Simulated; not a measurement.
Reaction (ligand exchange at a B–C bond): `CBCC#CC` + PH₃ → `CBP` + `CC#CC`

Gas-phase electronic energies from the program, PBE0-D4/def2-TZVP geometries. CCSD(T)/CBS is the MP2 limit (def2-TZVPP, def2-QZVPP) plus CCSD(T) − MP2 in def2-TZVPP, frozen cores. This one scheme is used for every species. DFT in def2-TZVPP. Each species was taken in one conformer, which may not be the lowest.

CCSD(T)/CBS gives -23.1 kJ/mol.

Q: Another level gave -22.5 kJ/mol. Which?
A. PBE0/def2-TZVPP
B. HF/def2-TZVPP
C. CCSD/def2-TZVPP
D. MP2/def2-TZVPP

A: C. CCSD/def2-TZVPP -22.5, PBE0 -26.8, HF/def2-TZVPP -33.1, MP2/def2-TZVPP -16.2 kJ/mol.

Largest T1 diagnostic among the species: 0.015.

The D4 term adds +4.5 kJ/mol with B3LYP and +2.8 kJ/mol with PBE0; it sums over pairs of atoms, weighted by their polarisabilities, and B3LYP, whose exchange is more repulsive, gets the larger term. In def2-TZVPP, CCSD(T) changes the Hartree–Fock value by +12.6 kJ/mol (the triples alone add +2.0 kJ/mol) and MP2 changes it by +16.9 kJ/mol.

B3LYP here is the variant with VWN-RPA as its local correlation; programs differ in this.

CCSD(T)/CBS has its own doubt, a few kJ/mol and more with outer-core shells, so smaller differences from it don't rank the levels.

Wall-clock times of runs on species here (4 to 15 atoms): PBE0-D4/def2-TZVPP single point (4 runs), 0.65 to 2.7 s each on 2 to 4 threads; PBE0-D4/def2-TZVP vibrational analysis (3 runs), 8.5 to 92 s each on 2 threads. They ran on Intel Xeon Platinum 8375C or Intel Xeon Platinum 8488C (where recorded). Some hosts were shared, and the program was a development build.
